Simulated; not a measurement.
The numbers below are computed, except where a source is named.
All-electron atom: the roentgenium ion Rg38+ in [Kr] 4d10 4f14 5s2 5p(1/2: 2, 3/2: 3) 5d(3/2: 4, 5/2: 2) (not the ground configuration). Code: a radial shooting solver on a logarithmic mesh with Libxc functionals. Model: Dirac Kohn-Sham, relativistic LDA (MacDonald-Vosko exchange, VWN5 correlation), spin-unpolarised, spherical densities, finite nucleus; Fermi nuclear charge, rms radius 6.05 fm (estimated from 0.836 A^(1/3) + 0.57 fm).

Radial electron density D(r) = 4 pi r^2 rho(r):

```
   r/bohr * D(r) (the largest magnitude, 224, reaches the edge; | marks zero)
 0.001663 |                          *
  0.00189 |                             *
 0.002165 |                                *
 0.002461 |                                   *
 0.002797 |                                      *
 0.003205 |                                         *
 0.003642 |                                           *
  0.00414 |                                             *
 0.004743 |                                               *
  0.00539 |                                                *
 0.006127 |                                                *
 0.007019 |                                               *
 0.007978 |                                              *
 0.009067 |                                            *
  0.01039 |                                          *
  0.01181 |                                         *
  0.01342 |                                        *
  0.01537 |                                        *
  0.01747 |                                          *
  0.01986 |                                             *
  0.02275 |                                                 *
  0.02586 |                                                    *
  0.02939 |                                                      *
   0.0334 |                                                      *
  0.03827 |                                                    *
  0.04349 |                                                *
  0.04943 |                                              *
  0.05664 |                                             *
  0.06437 |                                              *
  0.07316 |                                                  *
  0.08382 |                                                      *
  0.09526 |                                                      *
   0.1083 |                                                  *
    0.124 |                                           *
    0.141 |                                      *
   0.1602 |                                    *
   0.1836 |                                       *
   0.2086 |                                         *
   0.2371 |                                        *
   0.2717 |                                  *
   0.3088 |                         *
   0.3509 |                  *
   0.4021 |              *
    0.457 |            *
   0.5194 |         *
   0.5903 |      *
   0.6763 |   *
   0.7686 | *
   0.8736 |*
    1.001 *
    1.138 *
    1.293 *
    1.481 *
```

D(r) has 4 maxima, at r = 0.00579, 0.0313, 0.0901, 0.215 bohr, and minima at 0.0137, 0.0553, 0.158 bohr, inside which lie 2.24, 10.59, 30.24 electrons.

Cost: the run behind this took 0.13 s on one thread (processor not recorded).
